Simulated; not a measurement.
A set of 12 reactions (ligand exchange), with CCSD(T)/CBS values in kJ/mol:

```tsv
reaction	ΔE
`[OH][GeH]([F])[SiH2]Cl` + CH₃OH → `C[O][GeH]([OH])[F]` + `[SiH3]Cl`	-44.0
`C[SiH2][Al]1[CH2][SiH2]1` + `C[SiH](S)Cl` → `C[SiH2]S[SiH](C)Cl` + `[CH2]1[AlH][SiH2]1`	-59.8
`O[SiH2][SiH]([SiH3])Cl` + `CO[SiH2]S` → `CO[SiH2]S[SiH2]O` + `[SiH3][SiH2]Cl`	-91.2
`F[SiH2]/N=[CH]/[GaH2]` + `NB1CS1` → `[GaH2][NH]B1CS1` + `C=N[SiH2]F`	-69.0
`B[S][GeH3]` + `FC1N[SiH2]1` → `BN1[SiH2]C1F` + `[SH][GeH3]`	-35.6
`[SH][Ge][Cl]` + `CC(C)(C)O` → `CC(C)(C)[O][Ge][Cl]` + H₂S	0.3
`[BH2][AlH][CH2][SiH3]` + `B1CN1` → `[SiH3]N1BC1` + `[BH2][AlH][CH3]`	-59.3
`C[SiH2]CCCl` + H₂Te → `C[SiH2][TeH]` + `CCCl`	-73.2
`BN(C)[SiH2]S` + HCl → `BN(C)[SiH2]Cl` + H₂S	-49.4
`F[SiH2]N[SiH3]` + HBr → `[SiH3]N[SiH2]Br` + H–F	43.8
`C[N](C)[Mo](=[O])(=[O])[F]` + HCl → `[O]=[Mo](=[O])([F])[Cl]` + `CNC`	-19.5
`COB(O)Cl` + H₂S → `COB(S)Cl` + H₂O	57.8
```

Program: an electronic-structure code. Geometries: PBE0-D4/def2-TZVP. ΔE: electronic, gas phase. CCSD(T)/CBS is the MP2 limit (def2-TZVPP, def2-QZVPP) plus CCSD(T) − MP2 in def2-TZVPP, frozen cores. Small cases extrapolate CCSD(T) itself. DFT in def2-TZVPP. B3LYP here is the variant with VWN-RPA as its local correlation; programs differ in this. Elements past krypton have def2 core potentials. For Br, Ga, Ge, Mo, Te outer-core shells are correlated without core-valence functions, which leaves a few kJ/mol of doubt a bond. Scalar relativity is left out up to krypton. Each species was taken in one conformer, which may not be the lowest. Close contacts that the SMILES don't draw, and that count in the energies: Ga···N 2.25 Å in `F[SiH2]/N=[CH]/[GaH2]`.

Task: Give the mean, mean absolute and largest difference (level minus CCSD(T)/CBS, kJ/mol) for: PBE-D4, r2SCAN-D4, PBE0-D4, B3LYP-D4, ωB97X-V, ωB97M-V, B2PLYP, PBE0, B3LYP, HF/def2-TZVPP, SCS-MP2/def2-TZVPP, CCSD/def2-TZVPP, MP2/def2-QZVPP, CCSD/CBS(def2). (Estimate.)

Result: the program gave:
| level | mean | mean absolute | largest |
| --- | --- | --- | --- |
| PBE-D4 | 5.7 | 8.1 | 21.2 |
| r2SCAN-D4 | 2.4 | 3.5 | -6.4 |
| PBE0-D4 | 3.7 | 6.0 | 14.8 |
| B3LYP-D4 | 0.9 | 3.2 | 6.6 |
| ωB97X-V | 0.6 | 3.0 | -6.8 |
| ωB97M-V | 0.2 | 3.7 | -6.9 |
| B2PLYP | 0.0 | 4.8 | 10.6 |
| PBE0 | 4.9 | 7.5 | 17.9 |
| B3LYP | 3.2 | 7.5 | 15.1 |
| HF/def2-TZVPP | -3.8 | 13.4 | 23.8 |
| SCS-MP2/def2-TZVPP | -3.5 | 5.6 | -14.2 |
| CCSD/def2-TZVPP | 0.9 | 4.5 | 8.4 |
| MP2/def2-QZVPP | -4.8 | 4.9 | -10.5 |
| CCSD/CBS(def2) | -0.1 | 2.1 | 5.1 |

The largest T1 diagnostic in the set is 0.024, for `[O]=[Mo](=[O])([F])[Cl]` (customary mark 0.02).

CCSD(T)/CBS is a level of theory with its own doubt, and the functionals carry their triple-zeta basis error, so these figures describe this set and don't rank the functionals.

Wall-clock times of runs on species here (2 to 16 atoms): PBE-D4/def2-TZVPP single point (45 runs), 0.2 to 8.5 s each on 2 to 4 threads, plus one NVIDIA H100 GPU for 4 of the runs; B97M-V/def2-TZVPP single point (33 runs), 0.45 to 15 s each on 2 to 4 threads, plus one NVIDIA H100 GPU for 2 of the runs; CCSD(T)/def2-QZVPP single point (14 runs), 0.75 s to 8.6 min each on 2 threads, plus one NVIDIA H100 GPU for 5 of the runs; PBE0-D4/def2-TZVP vibrational analysis (32 runs), 0.8 s to 3.5 min each on 2 to 4 threads, plus one NVIDIA H100 GPU for 5 of the runs. They ran on various AMD EPYC, Arm Neoverse and Intel Xeon processors (where recorded). Some hosts and some GPUs were shared with other jobs. The program was a development build.
